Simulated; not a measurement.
Species: Ba2+. Configuration: [Xe] (the NIST ground configuration). Method: non-relativistic Kohn-Sham, exchange-only B88, spin-polarised, spherical densities, point nucleus; relativity is left out, which matters for an element this heavy; computed with a radial shooting solver on a logarithmic mesh with Libxc functionals.

Normalised radial functions P(r) = r R(r), r in bohr:

r              5s
0.002404   0.0492
0.00318    0.0622
0.004208   0.0775
0.005568   0.0943
0.007367   0.1115
0.009748   0.1262
0.0129     0.1337
0.01707    0.1276
0.02258    0.0996
0.02988    0.0429
0.03985   -0.0451
0.05272   -0.1430
0.06976   -0.2134
0.0923    -0.2001
0.1221    -0.0642
0.1616     0.1571
0.2138     0.3179
0.2829     0.2377
0.3743    -0.1046
0.4952    -0.4421
0.6553    -0.4025
0.867      0.0864
1.156      0.6767
1.53       0.9099
2.024      0.7262
2.679      0.3772
3.544      0.1250
4.689      0.0243
6.205      0.0024

5s: eigenvalue -42.131 eV, 4 radial nodes at r = 0.0347, 0.133, 0.348, 0.833 bohr, <r> = 1.70 bohr, 90 % of the charge inside 2.45 bohr.

The run behind this took 0.18 s of wall time on one thread (processor not recorded).
